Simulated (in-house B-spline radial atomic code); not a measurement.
**PBE excitations of Rf²⁺**

Method: PBE. Computed with an all-electron radial atomic-structure program (B-spline basis): linear response of the closed shell [Rn] 5f14 7s2 with the functional's adiabatic kernel; scalar-relativistic (spin-free one-electron X2C), finite nucleus, no spin-orbit coupling, no double excitations, S, P, D and F terms only; shells from n = 5 respond. Only terms of natural parity with L up to 3 were computed.

Spin-orbit coupling is strong here, so these LS terms don't match observed levels.

Command:
```bash
python run_td.py task.json out
```
Settings (radii: box in bohr, nucleus in fm):
```
Z                        104
electrons                102
configuration            [Rn] 5f14 7s2
hamiltonian              x2c
method                   pbe,pbe
box_radius               29.48
rms_radius               5.95324
intervals                72
```

Time taken, with all properties: 1.9 s on 1 thread of Intel(R) Xeon(R) Platinum 8559C (Emerald Rapids), on a shared host.

The lowest states, in the order of their Tamm-Dancoff energies; the method's threshold (minus the highest occupied level) is 20.214 eV. Labels give the largest channel, * marks a mixed state, and oscillator strengths are full-response dipole values. Semilocal kernels can invert the small singlet-triplet splittings of Rydberg terms. Energies in eV:

| state | full response | Tamm-Dancoff | oscillator strength |
| --- | --- | --- | --- |
| 7s → 6d 3D | ? | ? | - |
| 7s → 6d 1D | 2.431 | 2.492 | - |
| 7s → 7p 3P | ? | ? | - |
| 7s → 7p 1P | 8.177 | 8.339 | 2.2 |
| 7s → 8s 3S | 12.257 | 12.261 | - |
| 7s → 8s 1S | 12.666 | 12.685 | - |
| 7s → 7d 3D | 13.550 | 13.556 | - |
| 7s → 7d 1D | 13.570 | 13.575 | - |
| 7s → 8p 3P | 14.594 | 14.600 | - |
| 7s → 8p 1P | 14.769 | 14.787 | 0.024 |

Task: Where does 7s → 6d 3D lie?

Result: At 1.042 eV in full response, 1.315 eV in Tamm-Dancoff.

Task: Where does 7s → 7p 3P lie?

Result: At 6.602 eV in full response, 6.654 eV in Tamm-Dancoff.

Task: How large is the singlet-triplet splitting of 7s → 6d (D terms) in Tamm-Dancoff?

Result: 1.18 eV, from the unrounded values.

Task: What polarisabilities and dispersion coefficient does the method give?

Result: Dipole 29.35 bohr³, quadrupole 445.6 bohr⁵, C6 255.6 hartree·bohr⁶ for two such species.
